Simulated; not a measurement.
Question: Successive ionisation energies (eV) of one element, from differences of total energies of ions in their ground configurations, starting at charge 56: 3517.5, 3586.4, 3981.5, 4060.8, 6630.2, 6789.8, 6950.3. Method: scalar-relativistic Kohn-Sham, PBE, spin-polarised, spherical densities, point nucleus; open shells are filled with parallel spins first (spin-orbit coupling, left out, can overturn this in heavy ions); computed with a radial shooting solver on a logarithmic mesh with Libxc functionals. Which element is it?

Answer: Radium (Z = 88). The first species listed is Ra56+ in [Ar] 3d10 4s2 4p2, the last Ra62+ in [Ar] 3d8.

Timing: 8 timed runs behind this needed 0.16 to 3.6 s of wall time each (median 0.18 s), on one thread (processor not recorded).
